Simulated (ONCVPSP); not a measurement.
# Se: ONCV pseudisation with LDA (Perdew-Wang 92), scalar-relativistic reference atom.

ONCVPSP 4.0.1 was run on this input:

```
# ATOM AND REFERENCE CONFIGURATION
# atsym  z   nc   nv     iexc    psfile
  Se 34.00    5    3  -001012      upf
#
#   n    l    f
    1    0    2.00
    2    0    2.00
    2    1    6.00
    3    0    2.00
    3    1    6.00
    3    2   10.00
    4    0    2.00
    4    1    2.00
#
# PSEUDOPOTENTIAL AND OPTIMIZATION
# lmax
    2
#
#   l,   rc,      ep,       ncon, nbas, qcut
    0    1.40    0.00    3    8    5.30
    1    1.60    0.00    4    7    4.20
    2    0.65    0.00    3    8   19.30
#
# LOCAL POTENTIAL
# lloc, lpopt,  rc(5),   dvloc0
    4    5    0.45    0.00
#
# VANDERBILT-KLEINMAN-BYLANDER PROJECTORs
# l, nproj, debl
    0    3    3.40
    1    1    1.60
    2    2    3.40
#
# MODEL CORE CHARGE
# icmod, fcfact, rcfact
    3    4.00    1.35
#
# LOG DERIVATIVE ANALYSIS
# epsh1, epsh2, depsh
   -4.00    5.00    0.02
#
# OUTPUT GRID
# rlmax, drl
    6.00    0.01
#
# TEST CONFIGURATIONS
# ncnf
    4
# nvcnf
#   n    l    f
    3
    3    2   10.00
    4    0    2.00
    4    1    4.00
#
    3
    3    2   10.00
    4    0    2.00
    4    1    3.00
#
    3
    3    2   10.00
    4    0    2.00
    4    1    1.00
#
    3
    3    2   10.00
    4    0    1.00
    4    1    5.00
#
```

Command:

```bash
oncvpsp.x < Se.dat > Se.out
```

The program printed (shortened: citation, most of the input echo, consistency checks and plot data are left out):

```
ONCVPSP  (Optimized Norm-Conservinng Vanderbilt PSeudopotential)
scalar-relativistic version 4.0.1

#   n    l    f        energy (Ha)
    1    0    2.00    -4.5961892E+02
    2    0    2.00    -5.9814773E+01
    2    1    6.00    -5.2768009E+01
    3    0    2.00    -8.6530104E+00
    3    1    6.00    -6.4491061E+00
    3    2   10.00    -2.7970923E+00
    4    0    2.00    -1.3931515E+00
    4    1    2.00    -9.4459637E-01

Reference configufation results
  iterations    21
  all-electron total energy (Ha)   -2.42562961D+03

Begin loop to  construct optimized pseudo wave functions
and semi-local pseudopoentials for all angular momenta

   Wellstate for l =  0  n =  6
     eigenvalue =   2.0068
     asymptotic potential =   2.5068
     half-point radius =  2.7763

   Wellstate for l =  0  n =  7
     eigenvalue =   5.4068
     asymptotic potential =   5.9068
     half-point radius =  2.6780

Calculating optimized projector #   1

 for l=   0

    Fraction of norm inside rc  0.333526
    Optimizing pswf for qcut=   5.31 a_B^-1,  ecut=  14.07 Ha
    Residual kinetic energy error=  1.82D-04 Ha
 ERROR pspot:  first pseudo wave function has node,          program will stop
 ERROR pspot: try changing psp parameters for this l
```

The run stopped because the optimised pseudo-wave of the first projector has a node, so the radial equation cannot be inverted for a potential.

The run took about 0.28 s on one core of a shared server CPU.
